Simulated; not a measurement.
Species: CH₃Mg, net charge 0, doublet state. 
Coordinates optimised at B3LYP-D3(BJ)/def2-TZVP:
```
C
H 1 1.0928
H 1 1.0928 2 108.77
H 1 1.0928 2 108.77 3 -118.32
Mg 1 2.1296 2 110.16 3 120.84
```
Charge 0, spin multiplicity 2.

Wanted: vertical electron affinity (to the singlet state of charge -1; a negative value means that the extra electron is unbound and the number depends on the basis; each state is the SCF solution reached for its spin; the molecule has degenerate orbitals, so one determinant may break the symmetry; for the singlet the Hartree-Fock reference is unstable and T1 is 0.017), in eV. Cores are frozen in the correlated levels unless marked. UHF or UKS for open shells. No spin-orbit coupling. No relativistic terms. Anions need diffuse functions: def2-D sets add few. 

| level | program | vertical electron affinity (eV) |
|---|---|---|
| SVWN5/def2-TZVPD | unnamed code | 0.76 |
| wB97X/def2-TZVPD | unnamed code | 0.73 |
| SCS-MP2/def2-QZVPPD | unnamed code | [?] |
| CCSD/def2-TZVPPD | unnamed code | 0.70 |

**Question.** Some entries are withheld; supply them.

**Answer.** 
- SCS-MP2/def2-QZVPPD, vertical electron affinity (eV): 0.67
